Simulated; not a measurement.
Consider the ligand exchange at the Al–O bond: `C[O][Al]([OH])[SiH3]` + CH₃SH → `C[S][Al]([OH])[SiH3]` + CH₃OH.

Program: an electronic-structure code. Geometries: PBE0-D4/def2-TZVP. ΔE: electronic, gas phase. CCSD(T)/CBS is the MP2 limit (def2-TZVPP, def2-QZVPP) plus CCSD(T) − MP2 in def2-TZVPP, frozen cores. This one scheme is used for every species. Functionals use def2-TZVPP. B3LYP here is the variant with VWN-RPA as its local correlation; programs differ in this. One conformer a species, not always the lowest.

| level | ΔE (kJ/mol) | difference from CCSD(T)/CBS |
| --- | --- | --- |
| r2SCAN-D4 | 25.8 | 0.0 |
| PBE0-D4 | 18.9 | -6.9 |
| B3LYP-D4 | 31.3 | 5.5 |
| ωB97X-V | 29.7 | 3.9 |
| ωB97M-V | 28.8 | 3.0 |
| B2PLYP | 34.3 | 8.5 |
| PBE | 21.4 | -4.4 |
| B3LYP | 36.3 | 10.5 |
| HF/def2-TZVPP | 40.2 | 14.4 |
| SCS-MP2/def2-TZVPP | 32.9 | 7.1 |
| CCSD/def2-TZVPP | 32.6 | 6.8 |
| CCSD(T)/def2-TZVPP | 29.4 | 3.6 |
| HF/def2-QZVPP | 42.0 | 16.2 |
| HF/CBS(def2) | 42.2 | 16.4 |
| MP2/CBS(def2) | 24.2 | -1.6 |
| CCSD/CBS(def2) | 29.0 | 3.2 |
| CCSD(T)/CBS | 25.8 | 0 |

Largest T1 diagnostic among the species: 0.013.

In def2-TZVPP, CCSD(T) changes the Hartree–Fock value by −10.8 kJ/mol (the triples alone add −3.2 kJ/mol) and MP2 changes it by −12.4 kJ/mol. The D4 term adds −5.0 kJ/mol with B3LYP and −2.8 kJ/mol with PBE0; it sums over pairs of atoms, weighted by their polarisabilities, and B3LYP, whose exchange is more repulsive, gets the larger term.

CCSD(T)/CBS has its own doubt, a few kJ/mol and more with outer-core shells, so smaller differences from it don't rank the levels.

Wall-clock times of runs on species here (6 to 12 atoms): PBE0-D4/def2-TZVPP single point (4 runs), 0.35 to 3.9 s each on 2 to 4 threads; B97M-V/def2-TZVPP single point (3 runs), 0.9 to 4.3 s each on 2 to 4 threads; MP2/def2-QZVPP single point (2 runs), 25 to 30 s each on 4 threads; CCSD(T)/def2-TZVPP single point (4 runs), 1.4 s to 3.7 min each on 2 to 4 threads. They ran on various Arm Neoverse and Intel Xeon processors (where recorded). Some hosts were shared, so the times are rough. The program was a development build.
